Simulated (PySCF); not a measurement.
A mixed set of molecules.

All values: wB97X-D/def2-SVPD (PySCF) at GFN2-xTB geometries, gas phase, one conformer each. Core orbitals are frozen in the response; Δα² is half the sum of the squared differences of the principal polarisabilities.

Question: Rank by polarisability anisotropy Δα, highest first.
A. `[CH2:1]=[C:2]([O:3][SiH3:4])[O:5][CH2:6][F:7]` with C1–C2–O3–Si4 10°, C1–C2–O5–C6 -169°, C2–O5–C6–F7 73°
B. `C/C=C1\[SiH2]O[Si@@]1(C)Cl`
C. `[CH2:1]=[C:2]1[SiH2:3][O:4][Si@@:5]1([Cl:6])[CH2:7][CH3:8]` with O4–Si5–C7–C8 -177°
D. `[CH2:1]=[C:2]1[CH2:3][SiH2:4][O:5][Si@:6]1([CH3:7])[Cl:8]` with C1–C2–C3–Si4 158°, C2–C3–Si4–O5 15°, C3–Si4–O5–Si6 -5°, Si4–O5–Si6–C7 -126°

Answer: B (4.15 Å³), A (3.14 Å³), C (2.89 Å³), D (2.55 Å³).

Question: Rank by HOMO–LUMO gap, highest first.
A. `C=C(O[SiH3])OCF`
B. `C=C1[SiH2]O[Si@@]1(Cl)CC`
C. `C=C1C[SiH2]O[Si@]1(C)Cl`

Answer: C (10.63 eV), A (10.25 eV), B (10.12 eV).

Question: Rank by mean static polarisability, highest first.
A. `C=C1C[SiH2]O[Si@]1(C)Cl`
B. `C/C=C1\[SiH2]O[Si@@]1(C)Cl`
C. `C=C(O[SiH3])OCF`
D. `C=C1[SiH2]O[Si@@]1(Cl)CC`

Answer: B (16.56 Å³), D (16.21 Å³), A (15.85 Å³), C (10.62 Å³).

All values together:

| SMILES | formula | μ (D) | HOMO (eV) | LUMO (eV) | α (Å³) | Δα (Å³) | electrons | α per electron (Å³) |
| --- | --- | --- | --- | --- | --- | --- | --- | --- |
| C=C(O[SiH3])OCF | C3H7FO2Si | 1.93 | -8.61 | 1.64 | 10.62 | 3.14 | 64 | 0.166 |
| C=C1[SiH2]O[Si@@]1(Cl)CC | C4H9ClOSi2 | 2.46 | -9.41 | 0.71 | 16.21 | 2.89 | 86 | 0.188 |
| C=C1C[SiH2]O[Si@]1(C)Cl | C4H9ClOSi2 | 2.28 | -9.51 | 1.12 | 15.85 | 2.55 | 86 | 0.184 |
| C/C=C1\[SiH2]O[Si@@]1(C)Cl | C4H9ClOSi2 | 3.07 | -9.44 | 0.92 | 16.56 | 4.15 | 86 | 0.193 |

Conformers: `[CH2:1]=[C:2]([O:3][SiH3:4])[O:5][CH2:6][F:7]` with C1–C2–O3–Si4 10°, C1–C2–O5–C6 -169°, C2–O5–C6–F7 73°; `[CH2:1]=[C:2]1[SiH2:3][O:4][Si@@:5]1([Cl:6])[CH2:7][CH3:8]` with O4–Si5–C7–C8 -177°; `[CH2:1]=[C:2]1[CH2:3][SiH2:4][O:5][Si@:6]1([CH3:7])[Cl:8]` with C1–C2–C3–Si4 158°, C2–C3–Si4–O5 15°, C3–Si4–O5–Si6 -5°, Si4–O5–Si6–C7 -126°.

Run times: 4 timed runs behind this (TDDFT wB97X-D/def2-SVPD; inputs of 14 to 17 atoms) took 83 s to 2.9 min of wall time each, on one thread of various Arm Neoverse and Intel Xeon processors. The hosts were shared, so the times are rough.
